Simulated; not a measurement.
ClLi, triplet, geometry from GFN2-xTB of the parent state (such geometries of metal compounds can be far from the true shape) (a higher spin typed on purpose: for a closed-shell molecule this is an excited state).

Input for the program:
Input:
```yaml
crystal:
  periodic: [false, false, false]
  atoms:
    - {symbol: Li, position_ang: [-0.00000000, -0.00000000, -2.03637724]}
    - {symbol: Cl, position_ang: [0.00000000, 0.00000000, 0.35936069]}
basis:
  gaussian:
    orbitals: 6-31G*
hamiltonian:
  xc: hf
magnetization: {spin_polarized: false, initial_magnetization: 2}
```

### Question
Give the total energy at the level HF/6-31G*.

### Answer
-466.8653 Eh

### Question
Estimate the number of basis functions that HF/6-31G* returns for this input.

### Answer
34
